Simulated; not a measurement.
All-electron atom: neutral fermium in [Rn] 5f10.5 6d1.5 7s2 (fractional occupations, a model configuration).

Method: scalar-relativistic Kohn-Sham, LDA (Slater exchange, Perdew-Wang correlation), spin-unpolarised, spherical densities, point nucleus; computed with a radial shooting solver on a logarithmic mesh with Libxc functionals.

Energy parts (hartree):
total: -34716.4688
kinetic: 42652.5814
electron-nucleus: -89571.3768
Hartree: 12736.1902
exchange-correlation: -533.8636

Orbitals (lengths in bohr, moments of r in powers of bohr; r(max) is where P^2 peaks; r(90%) holds 90 % of the orbital's charge):
orbital  occ.  eigenvalue (hartree)  r(90%)   <1/r>       <r^4>    r(max)
1s          2             -5251.406  0.0224   144.9   1.230e-07  0.006893
2s          2             -1014.960  0.0789   34.14  0.00001613   0.04217
2p          6             -813.9149  0.0789   26.90  0.00001626   0.03709
3s          2             -263.0716   0.191   12.45   0.0005684    0.1202
3p          6             -208.4021   0.204   10.45   0.0007318    0.1254
3d         10             -167.4036   0.193   9.591   0.0005722    0.1029
4s          2             -70.33255   0.399   5.453     0.01103    0.2666
4p          6             -52.56475   0.440   4.664     0.01615    0.2896
4d         10             -36.95792   0.465   4.207     0.01981    0.2921
4f         14             -21.16310   0.467   3.869     0.02009    0.2494
5s          2             -16.40572   0.796   2.529      0.1781    0.5418
5p          6             -10.68738   0.912   2.142      0.3046    0.6079
5d         10              -5.32580    1.07   1.801      0.5814    0.6773
5f       10.5              -0.44398    1.68   1.257       3.997    0.8175
6s          2              -2.44316    1.75   1.081       4.147     1.129
6p          6              -1.09476    2.26  0.8301       11.52     1.373
6d        1.5              -0.08286    4.84  0.4435       256.0     2.089
7s          2              -0.19554    5.18  0.3567       309.7     2.961

The highest occupied level is 6d at -2.255 eV. Summed over all electrons, <r^2> = 92.10 bohr^2, which gives a Langevin (diamagnetic) susceptibility term of -72.9 x 10^-6 cm^3/mol.

Timing: the run behind this took 0.18 s on one thread (processor not recorded).
